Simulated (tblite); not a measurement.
Species: C₄H₁₁ClOSi₂.
Z-matrix (Å and degrees, GFN2-xTB geometry), rows numbered from 1:
```
C 
C   1  1.5238
Si  2  1.8912  1  112.12
C   3  1.9108  2  114.88  1   -74.06
C   4  1.5233  3  105.56  2  -143.51
Cl  5  1.7956  4  111.23  3   158.12
Si  5  1.9212  4  108.29  3    33.45
O   7  1.6319  5   97.12  4   -26.72
H   1  1.0870  2  110.74  3    60.48
H   1  1.0867  2  110.44  3   -59.11
H   1  1.0883  2  110.99  3  -179.22
H   2  1.0916  1  109.18  3  -122.92
H   2  1.0900  1  109.10  3   121.11
H   3  1.4650  2  114.15  1    58.32
H   4  1.0895  3  115.16  2    93.48
H   4  1.0927  3  109.15  2   -26.59
H   5  1.0924  4  109.51  3   -86.95
H   7  1.4542  5  112.38  4  -138.89
H   7  1.4546  5  112.30  4    87.11
```

All values are computed: GFN2-xTB (tblite) harmonic vibrations without scaling, gas phase. The method is semi-empirical: single wavenumbers can be off by several per cent or more. Modes of hydrogen on silicon can be 10 to 20 % off. One conformer, not necessarily the lowest.

Harmonic wavenumbers (cm⁻¹): 42.1, 67.0, 78.5, 123.6, 190.0, 205.7, 247.6, 260.4, 284.2, 338.9, 366.4, 499.5, 566.8, 590.7, 617.3, 634.5, 665.3, 702.7, 729.7, 756.2, 777.6, 792.7, 794.4, 806.4, 926.4, 975.6, 1020.6, 1043.6, 1072.7, 1082.6, 1168.7, 1225.5, 1230.6, 1260.7, 1285.7, 1419.6, 1473.1, 1475.2, 1511.2, 1513.6, 2249.9, 2334.2, 2346.0, 2932.4, 2960.3, 2969.5, 2991.0, 2993.7, 3022.5, 3037.9, 3045.7.

A = 2122, B = 678.6, C = 553.7 MHz; mass 166.004 u (most abundant isotopes); point group C1, symmetry number 1.

Zero-point energy?

Half the sum of the wavenumbers: 30853 cm⁻¹ = 369.09 kJ/mol.

What is S at 298.15 K and 1 bar for an ideal gas of classical rigid rotors and harmonic oscillators?

Translation 172.61, rotation 127.10, vibration 138.74: S = 438.5 J/(mol K).

And Cp and H(298.15 K) − H(0)?

Cp = 178.09 J/(mol K), of which vibrations give 144.83 (their classical limit is 51 R = 424.0); H(298.15 K) − H(0) = 31.69 kJ/mol without the zero-point energy, 21.77 from vibrations.

How do the functions run with temperature in this model?

```
T (K)  S (J/(mol K))  Cp (J/(mol K))  H − H(0) (kJ/mol)  G − H(0) (kJ/mol)  ln q(vib)
  150          343.1           107.3              10.53             -40.94       3.52
  250          409.1           155.4              23.66             -78.63       6.48
  400          497.0           220.9              52.08            -146.71      10.89
  600          599.1           282.6             102.86            -256.59      16.59
  900          725.6           340.4             197.06            -455.99      24.47
```

q(vib) and H(0) count from the zero-point level.

Which modes carry the vibrational entropy at 298.15 K?

42.1 cm⁻¹: 21.58; 67.0 cm⁻¹: 17.74; 78.5 cm⁻¹: 16.43; 123.6 cm⁻¹: 12.73; 190.0 cm⁻¹: 9.32; 205.7 cm⁻¹: 8.71 J/(mol K); the other 45 give 52.22 together.

Blend soft modes into free rotors: weight 1/[1 + (100 cm⁻¹/ν̃)⁴] for the oscillator and the rest for a rotor with moment μB/(μ + B), μ = h/(8π²ν), B = 10⁻⁴⁴ kg m². What vibrational entropy results?

126.53 J/(mol K) in place of 138.74, which changes −T·S at 298.15 K by +3.64 kJ/mol.

Hindered rotation and anharmonicity are outside this model. Other conformers, if any are populated, would add a mixing term that is left out. The structure is chiral; the term R ln 2 for an equal mix with its mirror image is left out.

Hardware: an Arm Neoverse N1 with one thread, shared host with 64 logical CPUs at a one-minute load of 55. Cost: 1.6 s. The figure is for the frequency step alone.
